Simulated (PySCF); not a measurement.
Geometries of 3 isomers of C4H9B, from PySCF 2.14.0, PBE0-D3(BJ)/def2-SVP geometry optimisation, gas phase. One conformer each, no zero-point energy, no frequencies.

Task: Which is lowest in electronic energy at this level?
A.
```xyz
14
angstrom
B      1.742   -1.057   -0.277
C      0.388   -0.320   -0.434
C      0.165    1.164   -0.038
C     -1.287    0.808    0.334
C     -0.903   -0.684    0.341
H      2.785   -0.475   -0.487
H      1.784   -2.236    0.003
H      0.203   -0.430   -1.528
H      0.763    1.447    0.843
H      0.323    1.928   -0.814
H     -1.982    1.041   -0.488
H     -1.695    1.235    1.263
H     -0.679   -1.051    1.356
H     -1.599   -1.394   -0.129
```
B.
```xyz
14
angstrom
B      1.897    0.334   -0.360
C      0.567   -0.369   -0.773
C     -0.618   -0.210    0.136
C     -1.108   -1.238    0.838
C     -1.202    1.168    0.225
H      1.931    1.204    0.481
H      2.925    0.039   -0.930
H      0.365    0.110   -1.760
H      0.756   -1.426   -1.027
H     -0.679   -2.241    0.758
H     -1.955   -1.111    1.517
H     -1.585    1.493   -0.758
H     -0.436    1.903    0.521
H     -2.027    1.218    0.949
```
C.
```xyz
14
angstrom
B      0.284    0.166    0.055
C      1.822    0.357    0.332
H      2.016   -0.048    1.345
H      2.169    1.401    0.331
H      2.455   -0.239   -0.346
C     -0.681    1.404    0.163
H     -0.482    1.967    1.090
H     -1.758    1.195    0.103
H     -0.427    2.103   -0.656
C     -0.231   -1.270   -0.298
C     -1.521   -1.578   -0.505
H      0.496   -2.090   -0.385
H     -2.308   -0.819   -0.435
H     -1.855   -2.593   -0.751
```

Result: C. That is BMe2(vinyl) (`B(C)(C=C)C`), 22.7 kcal/mol below the next.

```tsv
SMILES	atoms numbered as above	E (Eh)	relative (kcal/mol)	relative (kJ/mol)	dipole (D)
C=CB(C)C	–	-182.32384	0.0	0.0	0.33
BCC(=C)C	[BH2:1][CH2:2][C:3](=[CH2:4])[CH3:5]	-182.28761	22.7	95.1	0.67
BC1CCC1	[BH2:1][CH:2]1[CH2:3][CH2:4][CH2:5]1	-182.28089	27.0	112.8	0.76
```

Timing: 3 timed runs behind this (PBE0-D3(BJ)/def2-SVP geometry optimisation; inputs of 14 atoms) took 49 s to 2.9 min of wall time each, on one thread of Arm Neoverse V1 or Intel Xeon at 2.7 GHz (where recorded). Some hosts were shared with other jobs.
